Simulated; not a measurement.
Consider the redistribution: `C[Si](O)(F)Cl` + `COBBr` → `C[Si](F)(Cl)Br` + `COBO`.

Isolated molecules relaxed with PBE0-D4/def2-TZVP; ΔE leaves out vibrations. CCSD(T)/CBS adds triple-zeta CCSD(T) − MP2 to the extrapolated MP2 energy (def2 sets, frozen cores). For Br outer-core shells are correlated without core-valence functions, which leaves a few kJ/mol of doubt a bond. Scalar relativity is left out up to krypton. One conformer a species, not always the lowest.

```json
{"species": "`C[Si](O)(F)Cl`", "CCSD/def2-SVP energy (Eh)": "-963.48965"}
{"species": "`COBBr`", "CCSD/def2-SVP energy (Eh)": "-2712.48492"}
{"species": "`C[Si](F)(Cl)Br`", "CCSD/def2-SVP energy (Eh)": "-3460.23929"}
{"species": "`COBO`", "CCSD/def2-SVP energy (Eh)": "-215.75189"}
```

Work out ΔE.

ΔE = (-3460.23929) + (-215.75189) − (-963.48965) − (-2712.48492) = -0.01661 Eh = -43.6 kJ/mol. CCSD(T)/CBS gives -27.7 kJ/mol.

Largest T1 diagnostic among the species: 0.013.

At CCSD(T), def2-SVP lies −16.2 kJ/mol from the extrapolated value and def2-TZVPP +3.1 kJ/mol. Leaving LDA and LC-ωPBE aside and taking each functional with its dispersion term where it has one, the values, not all of them listed here, spread over 7.1 kJ/mol, from PBE-D4 to B2PLYP.

Wall times of runs on species here (8 to 9 atoms): PBE-D4/def2-TZVPP single point (4 runs), 1.1 to 2.6 s each; CCSD(T)/def2-SVP single point (4 runs), 2.4 to 7 s each; PBE0-D4/def2-TZVP relaxation (4 runs), 11 to 30 s each; PBE0-D4/def2-TZVP vibrational analysis (4 runs), 51 s to 2.5 min each. They ran on 2 to 4 threads (processor not recorded). The program was a development build.
